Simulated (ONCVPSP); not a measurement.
**Building the ONCV potential for cadmium (Cd) (PBE, scalar-relativistic).**

ONCVPSP 4.0.1 was run on this input:

```
# ATOM AND REFERENCE CONFIGURATION
# atsym  z   nc   nv     iexc    psfile
  Cd 48.00    7    2        4      upf
#
#   n    l    f
    1    0    2.00
    2    0    2.00
    2    1    6.00
    3    0    2.00
    3    1    6.00
    3    2   10.00
    4    0    2.00
    4    1    6.00
    4    2   10.00
#
# PSEUDOPOTENTIAL AND OPTIMIZATION
# lmax
    2
#
#   l,   rc,      ep,       ncon, nbas, qcut
    0    1.50    0.02    4    7    4.40
    1    1.10    0.00    3    7    8.70
    2    1.55    0.00    4    9   12.30
#
# LOCAL POTENTIAL
# lloc, lpopt,  rc(5),   dvloc0
    4    2    0.85    6.00
#
# VANDERBILT-KLEINMAN-BYLANDER PROJECTORs
# l, nproj, debl
    0    2    0.40
    1    2    0.50
    2    3    2.20
#
# MODEL CORE CHARGE
# icmod, fcfact, rcfact
    3    3.25    1.15
#
# LOG DERIVATIVE ANALYSIS
# epsh1, epsh2, depsh
   -5.00    5.00    0.04
#
# OUTPUT GRID
# rlmax, drl
    6.00    0.01
#
# TEST CONFIGURATIONS
# ncnf
    4
# nvcnf
#   n    l    f
    3
    4    1    6.00
    4    2   10.00
    5    0    2.00
#
    3
    4    1    6.00
    4    2   10.00
    5    0    1.00
#
    2
    4    1    6.00
    4    2    9.00
#
    3
    4    1    6.00
    4    2   10.00
    5    1    1.00
#
```

Command:

```bash
oncvpsp.x < Cd.dat > Cd.out
```

Resulting log (shortened: citation, most of the input echo, consistency checks and plot data are left out):

```
ONCVPSP  (Optimized Norm-Conservinng Vanderbilt PSeudopotential)
scalar-relativistic version 4.0.1

#   n    l    f        energy (Ha)
    1    0    2.00    -9.7550171E+02
    2    0    2.00    -1.4540966E+02
    2    1    6.00    -1.3054335E+02
    3    0    2.00    -2.7663695E+01
    3    1    6.00    -2.2787069E+01
    3    2   10.00    -1.5156058E+01
    4    0    2.00    -4.5872515E+00
    4    1    6.00    -3.1567558E+00
    4    2   10.00    -1.1187810E+00

Reference configufation results
  iterations    20
  all-electron total energy (Ha)   -5.59368366D+03

Begin loop to  construct optimized pseudo wave functions
and semi-local pseudopoentials for all angular momenta

WARNING wellstate: moderately localized bound state found for n= 5 l=  0
WARNING scattering state with energy  0.05000000
WARNING will be used for the first projector

   Wellstate for l =  0  n =  6
     eigenvalue =   0.0500
     asymptotic potential =   0.5500
     half-point radius =  4.0305

   Wellstate for l =  0  n =  6
     eigenvalue =   0.4500
     asymptotic potential =   0.9500
     half-point radius =  3.0424

Calculating optimized projector #   1

 for l=   0

    Fraction of norm inside rc  0.051082
    Optimizing pswf for qcut=   4.40 a_B^-1,  ecut=   9.68 Ha

optimize: ERROR ps0norm > uunorm, code will stop
```

The run stopped because the continuity conditions at rc already need more norm inside rc than the all-electron wave has, so norm conservation cannot be met.

The run took about 0.26 s on one core of a shared server CPU.
